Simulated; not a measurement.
Am16+, 79 electrons, occupied as [Xe] 4f14 5d10 5f1 (not the ground configuration). Calculated with a radial shooting solver on a logarithmic mesh with Libxc functionals: Dirac Kohn-Sham, AM05, spin-unpolarised, spherical densities, point nucleus; open shells fill j = l - 1/2 first.

Spin-orbit splittings of the eigenvalues, e(l+1/2) - e(l-1/2), with zeta = 2 splitting/(2l+1) and mean radii in bohr:

| shell | occ. | splitting (eV) | zeta (eV) | <r> j=l-1/2 | <r> j=l+1/2 |
|---|---|---|---|---|---|
| 2p | 6 | ? | ? | 0.04334 | 0.05399 |
| 3p | 6 | 1044 | 696.3 | 0.1314 | 0.1505 |
| 3d | 10 | 208.0 | 83.18 | 0.1295 | 0.1351 |
| 4p | 6 | 277.7 | 185.2 | 0.3012 | 0.3385 |
| 4d | 10 | 50.59 | 20.23 | 0.3336 | 0.3445 |
| 4f | 14 | 13.61 | 3.888 | 0.3299 | 0.3352 |
| 5p | 6 | 71.55 | 47.70 | 0.6391 | 0.7109 |
| 5d | 10 | 11.49 | 4.594 | 0.7679 | 0.7892 |
| 5f | 1 | 2.303 | 0.6579 | 0.9248 | 0.9349 |

Estimate the 2p splitting.

Answer. 4494 eV (zeta = 2996 eV).

Timing: the run behind this took 0.48 s of wall time on one thread (processor not recorded).
